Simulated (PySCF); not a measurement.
This PySCF input asks for the NMR shieldings of SMILES [C@@H]1(N=C)C[O][GeH2][O]1, C3H7GeNO2; the geometry comes from GFN2-xTB.

```python
import basis_set_exchange as bse
import numpy as np
from pyscf import gto, dft
from pyscf.prop import nmr

atoms = """
C     2.086787    0.249355   -0.309715
N     1.470827   -0.612349    0.354573
C     0.188791   -0.381537    0.919437
C    -0.812535   -1.289348    0.162816
O    -1.351039   -0.559910   -0.914460
Ge   -1.273244    1.182813   -0.591885
O    -0.296254    0.938083    0.867020
H     1.744150    1.276533   -0.475410
H     3.039916   -0.028871   -0.734775
H     0.248471   -0.678122    1.973151
H    -1.609940   -1.600960    0.842683
H    -0.295649   -2.166539   -0.230080
H    -2.581557    1.802242   -0.188131
H    -0.559402    1.868138   -1.727259
"""
names = dict.fromkeys(["C", "N", "O", "Ge", "H"], "pcSseg-1")
basis = {el: gto.basis.parse(bse.get_basis(n, elements=[el], fmt="nwchem")) for el, n in names.items()}
mol = gto.M(atom=atoms, basis=basis, charge=0, verbose=0)
mf = dft.RKS(mol, xc="PBE0")
mf.grids.level = 2
mf.grids.alignment = dft.numint.BLKSIZE   # the property module wants whole blocks of grid points
mf.conv_tol = 1e-9
mf.kernel()

calc = nmr.RKS(mf)   # GIAO
C = mf.mo_coeff
Co = C[:, mf.mo_occ > 0]
resp = mf.gen_response(singlet=True, hermi=2)
def vind(x):   # induced exchange potential for any number of trial vectors
    d = np.einsum("pi,xij,qj->xpq", C, 2 * x.reshape(-1, C.shape[1], Co.shape[1]), Co, optimize=True)
    return np.einsum("xpq,pi,qj->xij", resp(d - d.transpose(0, 2, 1)), C, Co, optimize=True).ravel()
mo1, _ = nmr.rhf.solve_mo1(calc, with_cphf=vind)
sigma = calc.kernel(mo1)
for i, s in enumerate(sigma):   # ppm
    print("%2d %-2s %9.2f" % (i, mol.atom_pure_symbol(i), np.trace(s) / 3))
```

**Question.** Give the expected output.

**Answer.** 
```
 0 C      37.93
 1 N    -140.18
 2 C      93.56
 3 C     112.36
 4 O     316.79
 5 Ge   1264.23
 6 O     280.78
 7 H      24.06
 8 H      24.36
 9 H      25.53
10 H      27.60
11 H      27.26
12 H      25.93
13 H      25.93
```

These numbers come from an equivalent density-fitted implementation of the same equations, which agrees with the script to about 0.01 ppm for H and up to a few tenths of a ppm for heavy atoms, so last digits may differ.

Relativistic effects, spin–orbit coupling among them, are left out; they matter for Ge and for the light atoms bonded to it.

Size and cost of the density-fitted run: 178 basis functions, 60 s wall time on 1 thread of an Arm Neoverse N1, shared host; peak memory 0.85 GiB.
